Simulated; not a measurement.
Consider the ligand exchange at the Si–C bond: `C#C[SiH2]CC` + NH₃ → `CC[SiH2]N` + `C#C`.

Gas-phase electronic energies from the program, PBE0-D4/def2-TZVP geometries. CCSD(T)/CBS is the MP2 limit (def2-TZVPP, def2-QZVPP) plus CCSD(T) − MP2 in def2-TZVPP, frozen cores. This one scheme is used for every species. DFT in def2-TZVPP. B3LYP here is the variant with VWN-RPA as its local correlation; programs differ in this. One conformer a species, not always the lowest.

```json
{"level": "PBE0-D4", "ΔE (eV)": "0.00"}
{"level": "B3LYP-D4", "ΔE (eV)": "-0.04"}
{"level": "B2PLYP", "ΔE (eV)": "-0.05"}
{"level": "B3LYP", "ΔE (eV)": "-0.06"}
{"level": "MP2/def2-TZVPP", "ΔE (eV)": "-0.01"}
{"level": "CCSD/def2-TZVPP", "ΔE (eV)": "-0.05"}
{"level": "HF/def2-QZVPP", "ΔE (eV)": "-0.12"}
{"level": "MP2/def2-QZVPP", "ΔE (eV)": "-0.02"}
```

What does CCSD(T)/CBS give? (An estimate is asked.)

The program gave: -0.04 eV. The listed levels differ from it by 0.04, 0.00, -0.01, -0.02, 0.03, -0.01, -0.08, 0.02 eV.

Largest T1 diagnostic among the species: 0.013.

In def2-TZVPP, CCSD(T) changes the Hartree–Fock value by +0.09 eV (the triples alone add +0.02 eV) and MP2 changes it by +0.11 eV.

CCSD(T)/CBS has its own doubt, a few kJ/mol and more with outer-core shells, so smaller differences from it don't rank the levels.

Wall-clock times of runs on species here (4 to 13 atoms): PBE0-D4/def2-TZVPP single point (4 runs), 0.4 to 3.1 s each; CCSD(T)/def2-TZVPP single point (4 runs), 1.1 s to 3.2 min each. They ran on 2 to 4 threads of various AMD EPYC and Arm Neoverse processors (where recorded). Some hosts were shared with other jobs. The program was a development build.
